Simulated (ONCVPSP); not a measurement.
## Building the ONCV potential for cadmium (PBE, scalar-relativistic).

```
Element                 : cadmium (Cd)
Generator               : ONCVPSP 4.0.1
Type                    : optimised norm-conserving Vanderbilt (ONCV)
Functional              : PBE
Relativity              : scalar-relativistic
Frozen core             : [Ar] 3d10
Valence charge          : 20
Reference configuration : 4s2 4p6 4d10 5s2
Partial waves           : 4s+5s: rc 1.20 bohr, ncon 4, nbas 7, qcut 9.8 1/bohr, 2 projectors; 4p: rc 1.55 bohr, ncon 3, nbas 7, qcut 11.3 1/bohr, 2 projectors, debl 2.6 Ha; 4d: rc 1.45 bohr, ncon 3, nbas 8, qcut 11 1/bohr, 2 projectors, debl 1.6 Ha
Local potential         : polynomial inside 1.05 bohr (lpopt 3, dvloc0 0 Ha)
Core correction         : Teter function fitted to the true core (icmod 2), fcfact 0.25
```

Results:

- Cutoffs needed: 38 Ha and 44 Ha (the cutoffs (Ha) at which the residual kinetic energy of the hardest occupied pseudo-wave falls to 1 and 0.1 mHa per electron)
- Ghost test: no bound ghost flagged; GHOST(+) flagged for s at 471.6 eV
- Largest excitation error: -81 meV (all-electron minus pseudo) for 4s2 4p5 4d10 5s2, out of 4 test configurations
- rms error of d²Exc/dni dnj: 1.94 mHa without and 0.40 mHa with the model core

Generation and tests took about 4.4 s on one core of a shared server CPU.
